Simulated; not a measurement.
Reaction (ligand exchange at the Se–C bond): `CC(=N)C[SeH]` + PH₃ → `P[SeH]` + `CC(C)=N`

Gas-phase electronic energies from the program, PBE0-D4/def2-TZVP geometries. CBS: MP2 limit from def2 TZ/QZ plus the TZ coupled-cluster correction, frozen cores. This one scheme is used for every species. DFT in def2-TZVPP. For Se outer-core shells are correlated without core-valence functions, which leaves a few kJ/mol of doubt a bond. Scalar relativity is left out up to krypton. One conformer a species, not always the lowest.

CCSD(T)/CBS gives -0.64 eV.

Another level gave -0.72 eV. Which?
A. B2PLYP/def2-TZVPP
B. SCS-MP2/def2-TZVPP
C. RPA@PBE/def2-TZVPP
D. BLYP/def2-TZVPP

D. BLYP -0.72, SCS-MP2/def2-TZVPP -0.58, B2PLYP -0.67, RPA@PBE/def2-TZVPP -0.52 eV.

Largest T1 diagnostic among the species: 0.013.

At CCSD(T), def2-SVP lies +0.10 eV from the extrapolated value and def2-TZVPP +0.07 eV. Leaving LDA and LC-ωPBE aside and taking each functional with its dispersion term where it has one, the values, not all of them listed here, spread over 0.07 eV, from r2SCAN0-D4 to BLYP-D4. LDA lies +0.07 eV from PBE without D4.

CCSD(T)/CBS has its own doubt, a few kJ/mol and more with outer-core shells, so smaller differences from it don't rank the levels.

Wall-clock times of runs on species here (4 to 12 atoms): BLYP-D4/def2-TZVPP single point (4 runs), 0.6 to 5.5 s each; PBE0-D4/def2-TZVP vibrational analysis (4 runs), 8.5 s to 4.8 min each. They ran on 2 to 4 threads of Intel Xeon Platinum 8259CL or Intel Xeon at 2.5 GHz (where recorded). Some hosts were shared, and the program was a development build.
